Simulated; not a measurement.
Consider the redistribution: `[NH]=[W](=[NH])([OH])[Cl]` + `OC[BH][AlH2]` → `[NH]=[W](=[NH])([OH])[OH]` + `[AlH2][BH]CCl`.

Gas-phase electronic energies from the program, PBE0-D4/def2-TZVP geometries. CCSD(T)/CBS is the MP2 limit (def2-TZVPP, def2-QZVPP) plus CCSD(T) − MP2 in def2-TZVPP, frozen cores. DFT in def2-TZVPP. B3LYP here is the variant with VWN-RPA as its local correlation; programs differ in this. HSE06 is defined as in plane-wave codes. def2 core potentials past Kr. For W outer-core shells are correlated without core-valence functions, which leaves a few kJ/mol of doubt a bond. One conformer a species, not always the lowest. Close contacts that the SMILES don't draw, and that count in the energies: Cl···B 2.18 Å in `[AlH2][BH]CCl`.

`[NH]=[W](=[NH])([OH])[Cl]`:

```xyz
8

N    -1.113   -0.345   -1.008
W     0.169    0.319   -0.028
N    -0.218    0.228    1.669
O     1.732   -0.711   -0.308
Cl    0.422    2.524   -0.593
H    -2.024   -0.751   -1.157
H    -0.769    0.034    2.490
H     1.802   -1.298   -1.064
```

`OC[BH][AlH2]`:

Z-matrix (Å, degrees):
```
C
B 1 1.553
O 1 1.414 2 114.4
H 1 1.107 2 107.2 3 124.3
H 1 1.107 2 107.4 3 -124.5
Al 2 2.126 1 125.0 3 179.8
H 2 1.203 1 116.7 3 -0.2
H 3 0.960 1 108.9 2 -180.0
H 6 1.595 2 121.3 1 91.0
H 6 1.595 2 121.3 1 -91.5
```

`[NH]=[W](=[NH])([OH])[OH]`:

Cartesian coordinates in Å:
```
N -1.376 0.357 0.911
W 0.011 0.040 -0.108
N 1.221 -0.947 0.681
O 0.832 1.697 -0.556
O -0.617 -0.880 -1.651
H -1.949 0.300 1.737
H 1.641 -1.473 1.430
H 0.350 2.518 -0.435
H -0.112 -1.613 -2.010
```

`[AlH2][BH]CCl`:

Cartesian coordinates in Å:
```
Al 0.027 0.588 -1.743
B 0.547 -0.307 0.105
C -0.433 -0.615 1.288
Cl 0.178 1.029 1.789
H -0.178 2.159 -1.927
H -0.151 -0.313 -3.050
H 1.671 -0.685 0.294
H -0.151 -1.320 2.066
H -1.511 -0.535 1.179
```

```csv
level,ΔE (kcal/mol),difference from CCSD(T)/CBS
LDA (SPW92),-2.6,-2.1
PBE-D4,-1.6,-1.1
revPBE-D4,-1.9,-1.4
BLYP-D4,-0.5,0.0
r2SCAN-D4,-1.0,-0.5
B97M-V,1.0,1.5
PBE0-D4,-0.4,0.1
r2SCAN0-D4,-0.2,0.3
HSE06-D4,-0.4,0.1
BHLYP-D4,2.0,2.5
CAM-B3LYP-D4,0.5,1.0
ωB97X-V,-0.2,0.3
ωB97M-V,-1.0,-0.5
B2PLYP,0.8,1.3
PBE,-1.3,-0.8
revPBE,-0.5,0.0
BLYP,0.4,0.9
r2SCAN,-0.9,-0.4
B3LYP,1.1,1.6
r2SCANh,-0.6,-0.1
r2SCAN0,-0.2,0.3
HSE06,-0.1,0.4
BHLYP,2.4,2.9
LC-ωPBE,-1.0,-0.5
RPA@PBE/def2-TZVPP,-1.6,-1.1
HF/def2-SVP,8.0,8.5
MP2/def2-SVP,2.7,3.2
CCSD/def2-SVP,2.5,3.0
CCSD(T)/def2-SVP,1.5,2.0
HF/def2-TZVPP,5.3,5.8
MP2/def2-TZVPP,0.5,1.0
SCS-MP2/def2-TZVPP,1.2,1.7
CCSD/def2-TZVPP,0.5,1.0
CCSD(T)/def2-TZVPP,-0.5,0.0
HF/def2-QZVPP,5.5,6.0
MP2/def2-QZVPP,0.5,1.0
SCS-MP2/def2-QZVPP,1.3,1.8
HF/CBS(def2),5.5,6.0
MP2/CBS(def2),0.5,1.0
CCSD/CBS(def2),0.5,1.0
CCSD(T)/CBS,-0.5,0
```

Largest T1 diagnostic among the species: 0.020, so the coupled-cluster value is less sure than usual.

At CCSD(T), def2-SVP lies +2.0 kcal/mol from the extrapolated value and def2-TZVPP +0.0 kcal/mol. From r2SCAN to r2SCAN0 (25 % exact exchange), in def2-TZVPP and without D4, ΔE moves by +0.7 kcal/mol. Leaving LDA and LC-ωPBE aside and taking each functional with its dispersion term where it has one, the values spread over 3.9 kcal/mol, from revPBE-D4 to BHLYP-D4. LDA lies −1.4 kcal/mol from PBE without D4.

CCSD(T)/CBS has its own doubt, a few kJ/mol and more with outer-core shells, so smaller differences from it don't rank the levels.

Wall-clock times of runs on species here (8 to 10 atoms): revPBE-D4/def2-TZVPP single point (4 runs), 1.8 to 3.1 s each; PBE0-D4/def2-TZVPP single point (4 runs), 2.2 to 5 s each; B3LYP-D4/def2-TZVPP single point (4 runs), 3.6 to 7.5 s each; CCSD(T)/def2-SVP single point (4 runs), 3.3 to 9 s each; MP2/def2-QZVPP single point (4 runs), 13 to 33 s each; CCSD(T)/def2-TZVPP single point (4 runs), 90 s to 3.4 min each. They ran on 2 to 4 threads of Arm Neoverse V1 or Arm Neoverse V2. The hosts were shared, so the times are rough. The program was a development build.
